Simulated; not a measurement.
Reactions of ClH₃NNbO₂, SMILES `[NH]=[Nb]([OH])([OH])[Cl]`.

Gas-phase electronic energies from the program, PBE0-D4/def2-TZVP geometries. CCSD(T)/CBS is the MP2 limit (def2-TZVPP, def2-QZVPP) plus CCSD(T) − MP2 in def2-TZVPP, frozen cores. This one scheme is used for every species. Functionals use def2-TZVPP. Elements past krypton have def2 core potentials. For Nb outer-core shells are correlated without core-valence functions, which leaves a few kJ/mol of doubt a bond. One conformer a species, not always the lowest.

```csv
reaction,PBE0-D4 (kcal/mol),HF/CBS(def2) (kcal/mol),PBE-D4 (kcal/mol),CCSD(T)/CBS(def2) (kcal/mol)
`[NH]=[Nb]([OH])([OH])[Cl]` + H–F → `[NH]=[Nb]([OH])([OH])[F]` + HCl,-8.2,-9.8,-9.3,-6.9
`[NH]=[Nb]([OH])([OH])[Cl]` + H₂O → `[NH]=[Nb]([OH])([OH])[OH]` + HCl,8.6,8.0,7.8,8.9
`[NH]=[Nb]([OH])([OH])[Cl]` + NH₃ → `[NH]=[Nb]([NH2])([OH])[OH]` + HCl,13.5,14.6,13.2,12.8
`[NH]=[Nb]([OH])([OH])[Cl]` + CH₄ → `[CH3][Nb](=[NH])([OH])[Cl]` + H₂O,32.0,34.7,32.9,30.8
`[NH]=[Nb]([OH])([OH])[Cl]` → `[NH2][Nb](=[O])([OH])[Cl]`,-19.5,-17.4,-20.4,-18.4
```

Largest T1 diagnostic: 0.022, for `[NH2][Nb](=[O])([OH])[Cl]`.

Wall times of runs on species here (2 to 10 atoms): PBE-D4/def2-TZVPP single point (11 runs), 0.2 to 4.2 s each; PBE0-D4/def2-TZVP vibrational analysis (11 runs), 0.8 s to 3.2 min each. They ran on 2 to 4 threads of various AMD EPYC and Intel Xeon processors (where recorded). Some hosts were shared, so the times are rough. The program was a development build.
